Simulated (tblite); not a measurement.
Compound: C₇H₁₁ (charge +1).
Atom-mapped SMILES: `[CH2:1]=[CH:2][C+:3]([CH3:4])[C:5](=[CH2:6])[CH3:7]` (hydrogens: H8, H9 on C1; H10 on C2; H11, H12, H13 on C4; H14, H15 on C6; H16, H17, H18 on C7)
Bond orders are those of one Lewis drawing.

Computed with GFN2-xTB (tblite), gas phase: L-BFGS steps from a force-field or distance-geometry start until the largest atomic force falls under 0.01 eV/Å.

Step 45: E = -546.3148 eV
```
atom  x, y, z in Å  |  force x, y, z in eV/Å
C1      2.3491   -1.2903    0.5963   -0.020  -0.023  -0.005
C2      1.1994   -0.6526    0.8870    0.019   0.048   0.006
C3      0.3627    0.0011   -0.0619   -0.030   0.029   0.005
C4      0.8375    0.3010   -1.4156   -0.018  -0.003   0.036
C5     -0.9789    0.3459    0.3224   -0.013   0.089   0.021
C6     -1.2755    0.6710    1.6047    0.006  -0.055  -0.046
C7     -2.0432    0.4196   -0.7290   -0.039  -0.012   0.015
H8      2.9125   -1.7716    1.3775    0.043  -0.042   0.002
H9      2.7263   -1.4030   -0.4075    0.022   0.033  -0.001
H10     0.8372   -0.6896    1.9064    0.028  -0.031  -0.010
H11     1.9097    0.4810   -1.4447   -0.002  -0.026   0.016
H12     0.6396   -0.5510   -2.0760   -0.056  -0.007   0.026
H13     0.3085    1.1508   -1.8426    0.023  -0.003  -0.026
H14    -2.2779    0.9592    1.8774    0.001   0.033  -0.020
H15    -0.5407    0.7459    2.3892   -0.010  -0.004  -0.022
H16    -2.2122   -0.5634   -1.1621    0.058  -0.063  -0.049
H17    -2.9781    0.7552   -0.2930   -0.025   0.024   0.004
H18    -1.7847    1.0970   -1.5399    0.015   0.012   0.047
```

Step 46: E = -546.3163 eV
```
atom  x, y, z in Å  |  force x, y, z in eV/Å
C1      2.3512   -1.2884    0.5948   -0.039  -0.023   0.014
C2      1.2015   -0.6528    0.8898    0.024   0.067  -0.003
C3      0.3634    0.0006   -0.0585   -0.033   0.058   0.008
C4      0.8357    0.2979   -1.4130   -0.015  -0.009   0.029
C5     -0.9784    0.3488    0.3216   -0.021   0.072   0.013
C6     -1.2793    0.6699    1.6034    0.007  -0.034  -0.014
C7     -2.0417    0.4236   -0.7314   -0.038  -0.029   0.014
H8      2.9133   -1.7753    1.3727    0.060  -0.043   0.020
H9      2.7293   -1.3954   -0.4083    0.024   0.025  -0.030
H10     0.8458   -0.6879    1.9114    0.006  -0.038  -0.014
H11     1.9082    0.4707   -1.4472    0.017  -0.016   0.017
H12     0.6302   -0.5546   -2.0692   -0.062  -0.020   0.000
H13     0.3094    1.1494   -1.8396    0.022  -0.002  -0.026
H14    -2.2835    0.9557    1.8752    0.031   0.031  -0.022
H15    -0.5433    0.7462    2.3873   -0.032  -0.012  -0.019
H16    -2.2053   -0.5599   -1.1668    0.046  -0.047  -0.045
H17    -2.9771    0.7540   -0.2913   -0.018   0.016  -0.020
H18    -1.7884    1.1036   -1.5425    0.021   0.004   0.077
```

Step 47: E = -546.3177 eV
```
atom  x, y, z in Å  |  force x, y, z in eV/Å
C1      2.3528   -1.2874    0.5938   -0.034  -0.022   0.024
C2      1.2037   -0.6521    0.8928    0.023   0.071  -0.006
C3      0.3638    0.0013   -0.0549   -0.019   0.076   0.010
C4      0.8342    0.2949   -1.4102   -0.009  -0.015   0.008
C5     -0.9782    0.3531    0.3207   -0.026   0.027   0.000
C6     -1.2828    0.6688    1.6022   -0.003   0.002   0.023
C7     -2.0413    0.4263   -0.7335   -0.019  -0.042   0.009
H8      2.9153   -1.7806    1.3680    0.050  -0.027   0.015
H9      2.7324   -1.3870   -0.4094    0.018   0.016  -0.036
H10     0.8535   -0.6877    1.9162   -0.014  -0.039  -0.021
H11     1.9073    0.4613   -1.4495    0.023  -0.012   0.018
H12     0.6206   -0.5579   -2.0632   -0.062  -0.023  -0.012
H13     0.3108    1.1481   -1.8371    0.020  -0.001  -0.024
H14    -2.2881    0.9537    1.8728    0.050   0.027  -0.021
H15    -0.5461    0.7468    2.3852   -0.041  -0.020  -0.008
H16    -2.1978   -0.5581   -1.1719    0.031  -0.013  -0.029
H17    -2.9772    0.7527   -0.2902   -0.009  -0.002  -0.042
H18    -1.7917    1.1098   -1.5435    0.021  -0.002   0.092
```

Step 48: E = -546.3192 eV
```
atom  x, y, z in Å  |  force x, y, z in eV/Å
C1      2.3535   -1.2864    0.5938   -0.018  -0.007   0.015
C2      1.2064   -0.6487    0.8968    0.019   0.057  -0.011
C3      0.3641    0.0033   -0.0513    0.008   0.074   0.012
C4      0.8326    0.2910   -1.4080    0.001  -0.016  -0.019
C5     -0.9783    0.3571    0.3199   -0.020  -0.027  -0.007
C6     -1.2859    0.6670    1.6012   -0.011   0.032   0.044
C7     -2.0411    0.4283   -0.7351    0.006  -0.042   0.004
H8      2.9183   -1.7867    1.3629    0.024  -0.005   0.006
H9      2.7340   -1.3769   -0.4103    0.008   0.003  -0.027
H10     0.8608   -0.6858    1.9216   -0.029  -0.036  -0.026
H11     1.9066    0.4511   -1.4526    0.013  -0.017   0.018
H12     0.6091   -0.5618   -2.0582   -0.054  -0.016  -0.009
H13     0.3127    1.1460   -1.8357    0.020   0.001  -0.021
H14    -2.2917    0.9513    1.8697    0.044   0.028  -0.008
H15    -0.5494    0.7448    2.3838   -0.039  -0.022   0.012
H16    -2.1897   -0.5561   -1.1785    0.014   0.021  -0.009
H17    -2.9774    0.7522   -0.2901   -0.007  -0.029  -0.057
H18    -1.7933    1.1165   -1.5416    0.021  -0.001   0.084
```

Question: Estimate the geometry and energy of step 49. (The exact step hangs on the optimiser's Hessian estimate; all steps are aligned on step 48, rigid shifts and turns removed.)

Answer: E = -546.3206 eV, largest force 0.083 eV/Å
```
atom  x, y, z in Å  |  force x, y, z in eV/Å
C1      2.3548   -1.2841    0.5952    0.011   0.011  -0.001
C2      1.2107   -0.6414    0.9009    0.016   0.031  -0.008
C3      0.3648    0.0061   -0.0484    0.036   0.052   0.010
C4      0.8304    0.2842   -1.4078    0.007  -0.012  -0.039
C5     -0.9786    0.3591    0.3198   -0.009  -0.059  -0.005
C6     -1.2897    0.6619    1.6015   -0.018   0.040   0.042
C7     -2.0398    0.4321   -0.7364    0.028  -0.029  -0.002
H8      2.9247   -1.7871    1.3607   -0.016   0.021  -0.018
H9      2.7329   -1.3701   -0.4111   -0.001  -0.010  -0.001
H10     0.8695   -0.6779    1.9273   -0.037  -0.027  -0.034
H11     1.9057    0.4368   -1.4584   -0.008  -0.028   0.014
H12     0.5933   -0.5683   -2.0551   -0.038   0.001   0.008
H13     0.3151    1.1418   -1.8366    0.020   0.002  -0.018
H14    -2.2966    0.9430    1.8666    0.026   0.035   0.010
H15    -0.5556    0.7369    2.3856   -0.028  -0.019   0.034
H16    -2.1831   -0.5496   -1.1886    0.001   0.042   0.009
H17    -2.9763    0.7551   -0.2913   -0.015  -0.056  -0.060
H18    -1.7909    1.1276   -1.5357    0.024   0.005   0.060
```

The energy changes by -0.0014 eV. The first-order estimate −F·Δx gives -0.0019 eV and the mean of the old and new forces, exact on a quadratic surface, -0.0014 eV. The step makes an angle of 77° with the force vector and moves no atom by more than 0.017 Å.

The cost below is that of the whole relaxation. The run took 0.87 s wall on Arm Neoverse N1, one thread (shared host).
